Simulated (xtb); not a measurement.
xtb input:

```bash
xtb mol.xyz --gfn 2 --sp --chrg -1 --uhf 0
```
mol.xyz:
```
3

N     -0.00019178     0.02806202    -0.31964963
O      1.09765687    -0.02347822     0.13820486
O     -1.09748907    -0.00107604     0.14148857
```

Q: Which total energy does the run end on?

A: -11.11647 Eh (GFN2-xTB).

This state (charge -1, singlet) is run at the relaxed geometry of the species with charge 0 and multiplicity 2.
